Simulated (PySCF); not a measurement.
# Substituent effects on heavy-element NMR

GIAO PBE0/pcSseg-1 with x2c-TZVPall-2c (s decontracted) on the heavy atoms, X2C, PBE0-D3(BJ)/def2-SVP geometries, gas phase, PySCF. M is the heaviest atom of each compound, L the lightest kind of atom bonded to it; the spin change is spin–orbit less spin-free X2C; one conformer each, equivalent atoms averaged; a dash stands where the basis or a missing run makes a value unusable.

Known, with spin–orbit coupling:
| compound | M | σ(M), ppm | δ(M), ppm (reference) | L | σ(L), ppm | spin change at L, ppm | size of Vzz(M), au | ρ(M) less the first compound's, bohr⁻³ |
| --- | --- | --- | --- | --- | --- | --- | --- | --- |
| Ta(NH)(OMe)3 | Ta | 6909 | -1963 (TaCl6-) | N | -60.3 | -38.3 | 0.82 | – |

Q: Fill in the table for: Ta(NH)Br3; Ta(NH)(NH2)3; Ta(NH)(OH)3; Ta(NH)(OSiH3)3.

A: 
```json
{"compound": "Ta(NH)Br3", "M": "Ta", "σ(M), ppm": "4738", "δ(M), ppm (reference)": "219 (TaCl6-)", "L": "N", "σ(L), ppm": "-168.0", "spin change at L, ppm": "-42.0", "size of Vzz(M), au": "2.44", "ρ(M) less the first compound's, bohr⁻³": "+1.2"}
{"compound": "Ta(NH)(NH2)3", "M": "Ta", "σ(M), ppm": "5611", "δ(M), ppm (reference)": "-658 (TaCl6-)", "L": "N", "σ(L), ppm": "-100.0", "spin change at L, ppm": "-39.4", "size of Vzz(M), au": "3.79", "ρ(M) less the first compound's, bohr⁻³": "+7.2"}
{"compound": "Ta(NH)(OH)3", "M": "Ta", "σ(M), ppm": "6736", "δ(M), ppm (reference)": "-1789 (TaCl6-)", "L": "N", "σ(L), ppm": "-60.7", "spin change at L, ppm": "-39.0", "size of Vzz(M), au": "1.35", "ρ(M) less the first compound's, bohr⁻³": "+2.3"}
{"compound": "Ta(NH)(OSiH3)3", "M": "Ta", "σ(M), ppm": "6736", "δ(M), ppm (reference)": "-1789 (TaCl6-)", "L": "N", "σ(L), ppm": "-71.1", "spin change at L, ppm": "-39.7", "size of Vzz(M), au": "0.28", "ρ(M) less the first compound's, bohr⁻³": "+1.3"}
```

Time and hardware: 10 timed runs behind this (inputs of 6 to 18 atoms) took 51 s to 27 min of wall time each (median 4.2 min), on one thread of various AMD EPYC and Arm Neoverse processors. The hosts were shared, so the times are rough.
